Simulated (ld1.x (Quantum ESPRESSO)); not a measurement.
**Es, TM: configuration errors across variants**

einsteinium (Es), norm-conserving Troullier–Martins (Kleinman–Bylander form), made with ld1.x (Quantum ESPRESSO) 7.5 (PBE, scalar-relativistic). Core [Xe] 4f14 5d10, reference 5f11 6s2 6p6 6d0 7s0 7p0 (charge +2). Waves: 6s (bound): rc 1.75 bohr; 6p (bound): rc 1.80 bohr; 5f (bound): rc 0.90 bohr; 6d (bound, empty): rc 2.40 bohr. Local part: the d channel. Core correction: a·sin(br)/r model core inside 0.60 bohr.

All-electron excitation energies from the reference (eV): (1) 5f11 6s2 6p6 6d0 7s2 7p0 -19.143; (2) 5f11 6s2 6p6 6d0 7s1 7p0 -12.480; (3) 5f10 6s2 6p6 6d0 7s0 7p0 26.348; (4) 5f11 6s2 6p6 6d0.5 7s1.5 7p0 -17.456; (5) 5f10 6s2 6p6 6d0 7s2 7p0 -8.543; (6) 5f10 6s2 6p6 6d1 7s1 7p0 -5.977; (7) 5f11 6s2 6p6 6d1 7s1 7p0 -15.770.

Tests that are not counted but printed errors over 1 eV. “wave 6s (bound): rc 1.75 bohr becomes 6s (bound): rc 1.92 bohr”: 5f10 6s2 6p6 6d1 7s1 7p0 (solver errors, printed error +1.2 eV).

1 further variants failed, have other tests or too few solved ones, and are left out.

Errors AE − PS in meV (a dash: test not solved or not reliable):

```tsv
change	(1)	(2)	(3)	(4)	(5)	(6)	(7)	bound ghosts
base	+1124	+770	-23	+854	+2302	+1064	+575	none
wave 6s (bound): rc 1.75 bohr becomes 6s (bound): rc 1.16 bohr	+937	+652	-30	+711	+2061	+943	+479	none
wave 6s (bound): rc 1.75 bohr becomes 6s (bound): rc 1.32 bohr	+904	+632	-32	+686	+2025	+924	+462	none
wave 6s (bound): rc 1.75 bohr becomes 6s (bound): rc 1.92 bohr	+1265	+861	-18	+962	+2503	–	+648	none
wave 6s (bound): rc 1.75 bohr becomes 6s (bound): rc 2.12 bohr	+1436	+971	-13	+1093	+2757	+1293	+737	none
wave 6s (bound): rc 1.75 bohr becomes 6s (bound): rc 2.24 bohr	+1532	+1033	-11	+1167	+2902	+1365	+787	none
wave 6s (bound): rc 1.75 bohr becomes 6s (bound): rc 2.44 bohr	+1686	+1133	-8.4	+1286	+3137	+1482	+867	none
wave 6s (bound): rc 1.75 bohr becomes 6s (bound): rc 2.64 bohr	+1896	+1268	-6.3	+1447	+3456	+1641	+977	none
```

Problem. Give the same row for: wave 6s (bound): rc 1.75 bohr becomes 6s (bound): rc 1.54 bohr.

Solution. +989, +685, -28, +750, +2124, +974, +505; bound ghosts: none.

Run times: 9 timed runs behind this took 3.1 to 4.8 s of wall time each (median 3.2 s), on one thread (processor not recorded).
